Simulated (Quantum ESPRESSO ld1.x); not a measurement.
These are the eigenvalues of the occupied orbitals of an atom or ion with whole-number occupations (hartree). Calculated with ld1.x of Quantum ESPRESSO 7.5: Dirac Kohn-Sham, PBEsol, spin-unpolarised, spherical densities, point nucleus.

| orbital | eigenvalue |
|---|---|
| 1s1/2 | -5249.57 |
| 2s1/2 | -1022.45 |
| 2p1/2 | -988.298 |
| 2p3/2 | -773.194 |
| 3s1/2 | -273.544 |
| 3p1/2 | -258.138 |
| 3p3/2 | -207.480 |
| 3d3/2 | -184.145 |
| 3d5/2 | -174.431 |
| 4s1/2 | -81.5227 |
| 4p1/2 | -74.4420 |
| 4p3/2 | -60.6509 |
| 4d3/2 | -49.7275 |
| 4d5/2 | -47.2807 |
| 4f5/2 | -32.9000 |
| 4f7/2 | -32.2179 |
| 5s1/2 | -27.5065 |
| 5p1/2 | -24.5664 |
| 5p3/2 | -20.8584 |
| 5d3/2 | -16.5399 |
| 5d5/2 | -15.9569 |
| 6s1/2 | -12.1417 |
| 5f5/2 | -10.9035 |
| 5f7/2 | -10.7819 |

Which element is it, and in what charge state? The configuration may be excited. Open shells, if any, are shared by 2j + 1.

Answer. Z = 100, fermium, charge +16: Fm16+ in [Hg] 5f4. The list shows which subshells hold electrons but not how many an open one holds; the 1s level, -5249.6 hartree, gives Z - s = 102.5 by -(Z - s)^2/2, which with screening and relativity narrows Z to a few neighbours, and the depths of the outer levels then fix element, charge and occupations together.

The run behind this took 0.85 s of wall time on one thread (processor not recorded).
